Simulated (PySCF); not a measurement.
Isomers of C9H18O, mass 142.136 u with the commonest isotopes. The calculation used PySCF 2.14.0, PBE0-D3(BJ)/def2-SVP geometry optimisation, gas phase. One conformer each, none proved a minimum here; rigid rotors.

Question: Order these by rotational constant A, smallest first.
A. `[CH2:1]=[CH:2][CH2:3][C:4]([CH3:5])([CH3:6])[O:7][CH:8]([CH3:9])[CH3:10]` with C1–C2–C3–C4 124°, C2–C3–C4–C5 -60°, C3–C4–O7–C8 -179°, C4–O7–C8–C9 -120°
B. `[CH3:1][CH2:2][C@H:3]([O:4][CH3:5])[CH:6]1[CH2:7][CH2:8][CH2:9][CH2:10]1` with C1–C2–C3–O4 59°, C2–C3–O4–C5 74°, C2–C3–C6–C7 -57°, C3–C6–C7–C8 -160°, C6–C7–C8–C9 16°, C7–C8–C9–C10 10°, C8–C9–C10–C6 -32°
C. `[CH3:1][CH:2]([CH3:3])[C@@H:4]1[CH2:5][C@H:6]([CH3:7])[CH2:8][CH2:9][O:10]1` with C1–C2–C4–C5 64°, C2–C4–C5–C6 -178°, C4–C5–C6–C7 177°, C5–C6–C8–C9 -51°, C6–C8–C9–O10 55°

Answer: A (1898 MHz), B (2059 MHz), C (2333 MHz).

Question: Order these by out-of-plane moment Σ m c² = (Ia + Ib − Ic)/2, smallest first.
A. `[CH3:1][CH:2]([CH3:3])[C@@H:4]1[CH2:5][C@H:6]([CH3:7])[CH2:8][CH2:9][O:10]1` with C1–C2–C4–C5 64°, C2–C4–C5–C6 -178°, C4–C5–C6–C7 177°, C5–C6–C8–C9 -51°, C6–C8–C9–O10 55°
B. `[CH2:1]=[CH:2][CH2:3][C:4]([CH3:5])([CH3:6])[O:7][CH:8]([CH3:9])[CH3:10]` with C1–C2–C3–C4 124°, C2–C3–C4–C5 -60°, C3–C4–O7–C8 -179°, C4–O7–C8–C9 -120°
C. `[CH3:1][CH2:2][C@H:3]([O:4][CH3:5])[CH:6]1[CH2:7][CH2:8][CH2:9][CH2:10]1` with C1–C2–C3–O4 59°, C2–C3–O4–C5 74°, C2–C3–C6–C7 -57°, C3–C6–C7–C8 -160°, C6–C7–C8–C9 16°, C7–C8–C9–C10 10°, C8–C9–C10–C6 -32°

Answer: C (44.32 u·Å²), A (57.35 u·Å²), B (89.32 u·Å²).

Question: Order these by rotational constant B, smallest first.
A. `[CH2:1]=[CH:2][CH2:3][C:4]([CH3:5])([CH3:6])[O:7][CH:8]([CH3:9])[CH3:10]` with C1–C2–C3–C4 124°, C2–C3–C4–C5 -60°, C3–C4–O7–C8 -179°, C4–O7–C8–C9 -120°
B. `[CH3:1][CH:2]([CH3:3])[C@@H:4]1[CH2:5][C@H:6]([CH3:7])[CH2:8][CH2:9][O:10]1` with C1–C2–C4–C5 64°, C2–C4–C5–C6 -178°, C4–C5–C6–C7 177°, C5–C6–C8–C9 -51°, C6–C8–C9–O10 55°
C. `[CH3:1][CH2:2][C@H:3]([O:4][CH3:5])[CH:6]1[CH2:7][CH2:8][CH2:9][CH2:10]1` with C1–C2–C3–O4 59°, C2–C3–O4–C5 74°, C2–C3–C6–C7 -57°, C3–C6–C7–C8 -160°, C6–C7–C8–C9 16°, C7–C8–C9–C10 10°, C8–C9–C10–C6 -32°

Answer: A (817.5 MHz), B (834.6 MHz), C (853.2 MHz).

```csv
SMILES,point group,Ia (u·Å²),Ib (u·Å²),Ic (u·Å²),κ,μa (D),μb (D),μc (D)
CC[C@H](OC)C1CCCC1,C1,245.49,592.31,749.16,-0.74,0.42,0.26,0.90
CC(C)[C@@H]1C[C@H](C)CCO1,C1,216.58,605.52,707.41,-0.85,1.05,0.36,0.63
C=CCC(C)(C)OC(C)C,C1,266.26,618.19,705.81,-0.83,0.74,0.84,0.88
```

Cost: 3 timed runs behind this (PBE0-D3(BJ)/def2-SVP geometry optimisation; inputs of 28 atoms) took 2.9 to 7.1 min of wall time each, on one thread (processor not recorded).
